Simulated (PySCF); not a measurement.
Relativistic effects on the NMR shieldings of Mo(CO)6 (SMILES [O+]#[C-]->[Mo](<-[C-]#[O+])(<-[C-]#[O+])(<-[C-]#[O+])(<-[C-]#[O+])<-[C-]#[O+])

Geometry:
| atom | x (Å) | y (Å) | z (Å) |
| --- | --- | --- | --- |
| Mo1 | 0.002 | 0.001 | 0.002 |
| C2 | -0.014 | 0.001 | 1.982 |
| O3 | -0.033 | 0.006 | 3.116 |
| C4 | 0.008 | 0.010 | -1.978 |
| O5 | 0.007 | 0.023 | -3.112 |
| C6 | 1.982 | 0.003 | 0.003 |
| O7 | 3.117 | -0.003 | -0.007 |
| C8 | -1.977 | -0.014 | -0.012 |
| O9 | -3.112 | -0.028 | -0.024 |
| C10 | -0.006 | 1.980 | 0.007 |
| O11 | -0.011 | 3.115 | 0.013 |
| C12 | 0.014 | -1.979 | 0.003 |
| O13 | 0.025 | -3.114 | 0.008 |

Level of theory for the GIAO shieldings: PBE/pcSseg-1 (x2c-TZVPall-2c with s functions decontracted on Mo), IEF-PCM dichloromethane, Gaussian nuclear model, GFN2-xTB geometry (PySCF 2.14.0). The geometry comes from tight binding, so the shape of the complex may be an artefact.

Equivalent atoms are averaged.

Isotropic shieldings, spin-free X2C:
```
              atoms  σ (ppm)
                Mo1     1693
O3/O5/O7/O9/O11/O13    -65.7
C2/C4/C6/C8/C10/C12    -20.0
```

**Question.** Give the shieldings of the two-component calculation and the changes.

**Answer.** 
| atoms | place against the nearest atom past Zn | spin change | σ, full (ppm) |
| --- | --- | --- | --- |
| Mo1 | itself | +457 | 2150 |
| O3/O5/O7/O9/O11/O13 | 2 bonds away | +0.6 | -65.1 |
| C2/C4/C6/C8/C10/C12 | bonded | +4.2 | -15.8 |

Spin change: spin–orbit X2C less spin-free X2C; at a heavy nucleus it also holds the spin-dependent field terms, which shield all compounds of the element alike (a few ppm at F already). At C2/C4/C6/C8/C10/C12 (bonded): shielded by 4.2 ppm, so its chemical shift falls against a spin-free estimate.

**Question.** How much does spin–orbit coupling lower the total energy, and what happens to the HOMO–LUMO gap?

**Answer.** With screened-nuclear spin–orbit coupling the energy falls by 7.2 eV, nearly all of it in the cores of the heavy atoms; the gap goes from 3.99 to 3.94 eV.

Run times: of two timed runs behind this (inputs of 13 atoms), the shorter needed 83 s of wall time and the longer 2.8 min, on one thread of Arm Neoverse V1. The hosts were shared with other jobs, which can slow a run.
